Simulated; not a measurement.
A geometry optimisation was started from the structure below. [LaF3]+ (intended: bonds La1–F2, La1–F3, La1–F4), bond La1-F4 stretched by 1.4 A.

```xyz
4

La    -0.2952     0.1404    -0.1254
F     -1.9773    -0.8904    -0.0758
F     -0.2766     1.9631    -0.8818
F      2.5490    -1.2132     1.0829
```
Charge +1, spin multiplicity 2.

Task: Does this structure survive relaxation with B3LYP (VWN5)/def2-TZVP with def2 ECPs, unrestricted, and what comes out?

Result: After 13 energy evaluations the energy has fallen by 14.3 kcal/mol and the intended bonds are there. Against the start: Newly counted as bonds: La1–F4 (3.37 → 2.13 Å). The end point (C2v): very flat minimum (lowest mode 9 cm⁻¹; its symmetry is not resolved).

Final geometry:
```xyz
4

La    -0.1558     0.0745    -0.0664
F     -1.7618    -1.3582     0.1682
F      0.2773     2.0651    -0.7990
F      1.6403    -0.7814     0.6971
```

Another start of this set ends 8.80 kcal/mol lower at this level (same bonds; that end against this one: F–La 2.06/2.28 against 2.13/2.16 Å; sorted bond angles differing by up to 57°, perhaps another electronic state; Cs). At the end point <S²> = 0.76. Spin–orbit coupling is left out, which matters for heavy atoms. The multiplicity was held at 2; other spin states were not compared, and one may lie lower. Bonds are judged by distance (1.2 times the sum of covalent radii, 1.32 for bridging hydrogen, 1.5 where pieces are held stiffly; atoms across a flat four-ring of two O, N, S or halogen bridges, and doubly bridged s-block atoms, are not joined).

The first relaxation and Hessian took roughly 8 core-minutes.
